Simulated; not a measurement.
The gradient vanishes at this geometry of CH5Si2 (charge -1).

```xyz
8

Si    -1.1474    -0.2061    -0.0003
Si     1.0963    -0.3578     0.1706
C      0.0956     1.0519    -0.3214
H     -2.0044    -0.8589    -1.0874
H     -2.1272    -0.1599     1.1747
H      1.8851    -0.4310     1.4802
H      2.0122    -1.1304    -0.7815
H      0.1897     2.0923    -0.6349
```
Charge -1, spin multiplicity 1.

**Question.** A frequency calculation with PBE-D3(BJ)/def2-TZVPD, restricted follows. What does it show?

**Answer.** Minimum. Vibrational wavenumbers (cm⁻¹): 275, 388, 442, 531, 552, 571, 613, 651, 715, 838, 877, 979 (the lowest ones). The finite-difference Hessian keeps the D3 coordination weights fixed. Another start of this set ends 18.4 kcal/mol lower at this level ([H]/[Si-]=[SiH]/C; Cs).
